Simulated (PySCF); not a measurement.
PySCF input for Ga2(mu-OMe)2(F)4 (C2H6F4Ga2O2), SMILES [F][Ga]([O]C)[F].[Ga]([F])([F])[O]C (of the two monomers; the molecule is their bridged dimer), neutral, multiplicity 1, B3LYP/pcSseg-1. Geometry optimised at B3LYP-D3(BJ)/def2-SVP. The isomer is the one that the SMILES or the coordinates give; other isomers of the formula were not compared. Other conformers were not sampled.

```python
import numpy as np
from pyscf import gto, scf, dft
from pyscf.prop.nmr import rks as nmr

mol = gto.M(
    atom='''
    Ga   -0.00000000    0.00000000    1.44652165
    Ga    0.00000000   -0.00000000   -1.44652165
    O    -0.57717731   -1.11537242    0.00000000
    C    -0.58128041   -2.55245273    0.00000001
    H    -0.05659375   -2.91980882    0.89382254
    H    -1.61978947   -2.91481002    0.00000000
    H    -0.05659375   -2.91980882   -0.89382254
    F     1.23963200   -0.85617480    2.33717507
    F    -1.23963200    0.85617480    2.33717506
    O     0.57717731    1.11537242   -0.00000000
    C     0.58128041    2.55245273   -0.00000001
    H     0.05659375    2.91980882   -0.89382254
    H     0.05659375    2.91980882    0.89382254
    H     1.61978947    2.91481002   -0.00000000
    F     1.23963200   -0.85617480   -2.33717506
    F    -1.23963200    0.85617480   -2.33717507
    ''',
    basis='pcSseg-1',
    charge=0,
    spin=0,
    max_memory=1600,
    verbose=3,
)
mf = dft.RKS(mol, xc='b3lyp').density_fit(auxbasis='def2-universal-jkfit')
mf.grids.level = 3
mf.conv_tol = 1e-10
mf.max_cycle = 100
mf.kernel()
n = nmr.NMR(mf)
n.verbose = 2
n.max_cycle_cphf = 60
sigma = n.kernel()
print('atom   isotropic/ppm   span/ppm')
for i, s in enumerate(sigma):
    w = np.linalg.eigvalsh((s + s.T) / 2)
    print(f'{mol.atom_symbol(i):2s}{i + 1:3d} {w.mean():14.3f} {w[2] - w[0]:11.3f}')
```

Log of the run:

```
converged SCF energy = -4479.30399543521
atom   isotropic/ppm   span/ppm
Ga  1       1638.021     330.647
Ga  2       1638.021     330.647
O   3        303.625      91.099
C   4        120.031      95.587
H   5         27.330      13.004
H   6         27.475      12.579
H   7         27.330      13.004
F   8        390.301      97.536
F   9        390.301      97.536
O  10        303.625      91.099
C  11        120.031      95.587
H  12         27.330      13.004
H  13         27.330      13.004
H  14         27.475      12.579
F  15        390.301      97.536
F  16        390.301      97.536
```

Self-consistency was reached.
